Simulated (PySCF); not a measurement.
Choosing a molecule for a target property.

All species are isolated and taken at one optimised geometry, non-relativistic unless stated; the electronic structure was computed with PySCF and density fitting.

The conformers computed, where there is a choice (atom-mapped SMILES and torsion angles):
- `[O:1]=[S:2](=[O:3])([OH:4])[C@@H:5]1[CH:6]=[CH:7][CH2:8]1`: O1–S2–C5–C6 -88°, H–O4–S2–O1 5°
- `[CH2:1]=[C:2]([CH:3]=[O:4])[S:5]([CH3:6])(=[O:7])=[O:8]`: C1–C2–C3–O4 158°, C1–C2–S5–C6 -121°
- `[CH2:1]=[C:2]([F:3])[CH2:4][CH2:5][NH2+:6][CH3:7]`: C1–C2–C4–C5 -127°, C2–C4–C5–N6 -69°, C4–C5–N6–C7 178°
- `[CH3:1][O:2][c:3]1[cH:4][n+:5]([CH3:6])[cH:7][cH:8][n:9]1`: C1–O2–C3–C4 180°
- `[CH3:1][C@@H:2]1[NH2+:3][CH2:4][C@@H:5]1[CH2:6][F:7]`: C4–C5–C6–F7 -43°

The conformers of `FC[C@@H]1CCC[NH2+]1` aren't listed.

Problem. Wanted: static isotropic polarisability above 80 au (PBE0/def2-SVPD) and lowest singlet excitation below 6.6 eV (TDDFT PBE0/def2-SVPD), at GFN2-xTB geometries. Which candidate meets both?
A. `COc1c[n+](C)ccn1`
B. `C=C(C=O)S(C)(=O)=O`
C. `FC[C@@H]1CCC[NH2+]1`
D. `C=C(F)CC[NH2+]C`
E. `C1C[C@@H](C=1)S(=O)(=O)O`

Solution. A. Computed values:
```csv
species,static isotropic polarisability,lowest singlet excitation
FC[C@@H]1CCC[NH2+]1,60.4 au,8.67 eV
C=C(F)CC[NH2+]C,65.9 au,6.38 eV
C1C[C@@H](C=1)S(=O)(=O)O,72.4 au,6.85 eV
C=C(C=O)S(C)(=O)=O,77.4 au,3.63 eV
COc1c[n+](C)ccn1,85.3 au,4.12 eV
```

Problem. Wanted: HOMO–LUMO gap between 5.2 eV and 7.3 eV (PBE0/def2-SVPD) and electronic spatial extent ⟨r²⟩ about the centre of nuclear charge below 980 bohr² (PBE0/def2-SVPD), at GFN2-xTB geometries. Which candidate meets both?
A. `O=S(C(C=O)=C)(=O)C`
B. `O=S(=O)(O)[C@@H]1C=CC1`
C. `C[C@H]1[C@H](C[NH2+]1)CF`
D. `COc1c[n+](C)ccn1`
E. `C=C(F)CC[NH2+]C`

Solution. E. Computed values:
```csv
species,HOMO–LUMO gap,electronic spatial extent ⟨r²⟩ about the centre of nuclear charge
COc1c[n+](C)ccn1,4.96 eV,1253 bohr²
O=S(C(C=O)=C)(=O)C,5.51 eV,988 bohr²
C=C(F)CC[NH2+]C,7.23 eV,973 bohr²
O=S(=O)(O)[C@@H]1C=CC1,7.44 eV,945 bohr²
C[C@H]1[C@H](C[NH2+]1)CF,9.50 eV,701 bohr²
```

Problem. Wanted: lowest triplet excitation (Tamm–Dancoff) above 4.4 eV (TDA PBE0/def2-SVPD) and smallest rotational constant below 1.7 GHz (GFN2-xTB), at GFN2-xTB geometries. Which candidate meets both?
A. `O=S(=O)(O)[C@@H]1C=CC1`
B. `C=C(F)CC[NH2+]C`
C. `COc1c[n+](C)ccn1`
D. `O=S(C(C=O)=C)(=O)C`
E. `C[C@H]1[C@H](C[NH2+]1)CF`

Solution. B. Computed values:
```
                 species  lowest triplet excitation (Tamm–Dancoff)  smallest rotational constant
        COc1c[n+](C)ccn1                                   2.82 eV                     0.909 GHz
      O=S(C(C=O)=C)(=O)C                                   3.11 eV                     1.317 GHz
  O=S(=O)(O)[C@@H]1C=CC1                                   4.24 eV                     1.391 GHz
         C=C(F)CC[NH2+]C                                   4.48 eV                     1.234 GHz
C[C@H]1[C@H](C[NH2+]1)CF                                   8.22 eV                     2.066 GHz
```

Timing: 6 timed runs behind this (TDDFT PBE0/def2-SVPD; inputs of 14 to 18 atoms) needed 28 s to 2.2 min of wall time each (median 61 s), on one thread of Intel Xeon 6975P-C or Intel Xeon at 2.7 GHz (where recorded). Some hosts were shared, so the times are rough.
